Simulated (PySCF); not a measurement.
GaH6NO3, neutral, multiplicity 1.

```xyz
11

Ga     0.0000     0.0000     0.1930
O      1.5897     0.8357     0.4596
H      2.1882     0.3177     1.0116
O     -0.0711    -1.7946     0.4596
H     -0.8190    -2.0539     1.0116
O     -1.5186     0.9589     0.4596
H     -1.3692     1.7362     1.0116
N      0.0000     0.0000    -1.9019
H     -0.8016     0.5325    -2.2449
H     -0.0604    -0.9605    -2.2449
H      0.8620     0.4280    -2.2449
```
Charge 0, spin multiplicity 1.

The structure is a stationary point at B3LYP-D3(BJ)/def2-SVP. The structure was generated by enumeration; whether it is a known compound was not checked. One conformer was computed; it need not be the lowest.

Method: KT2/pcSseg-1 (PySCF). Non-relativistic, no solvent.

Computed absolute GIAO shielding of each atom: isotropic value and principal components (ppm):
```json
[
 {"atom": "Ga1", "σ(iso)": "1495.7", "σ11": "1290.0", "σ22": "1598.6", "σ33": "1598.6", "span": "308.7"},
 {"atom": "O2", "σ(iso)": "302.0", "σ11": "278.7", "σ22": "298.3", "σ33": "329.1", "span": "50.3"},
 {"atom": "H3", "σ(iso)": "30.9", "σ11": "22.3", "σ22": "25.6", "σ33": "44.8", "span": "22.4"},
 {"atom": "O4", "σ(iso)": "302.0", "σ11": "278.7", "σ22": "298.3", "σ33": "329.1", "span": "50.3"},
 {"atom": "H5", "σ(iso)": "30.9", "σ11": "22.3", "σ22": "25.6", "σ33": "44.8", "span": "22.4"},
 {"atom": "O6", "σ(iso)": "302.0", "σ11": "278.7", "σ22": "298.3", "σ33": "329.1", "span": "50.3"},
 {"atom": "H7", "σ(iso)": "30.9", "σ11": "22.3", "σ22": "25.6", "σ33": "44.8", "span": "22.4"},
 {"atom": "N8", "σ(iso)": "224.7", "σ11": "221.5", "σ22": "221.5", "σ33": "231.1", "span": "9.6"},
 {"atom": "H9", "σ(iso)": "29.3", "σ11": "22.8", "σ22": "26.3", "σ33": "38.6", "span": "15.8"},
 {"atom": "H10", "σ(iso)": "29.3", "σ11": "22.8", "σ22": "26.3", "σ33": "38.6", "span": "15.8"},
 {"atom": "H11", "σ(iso)": "29.3", "σ11": "22.8", "σ22": "26.3", "σ33": "38.6", "span": "15.8"}
]
```
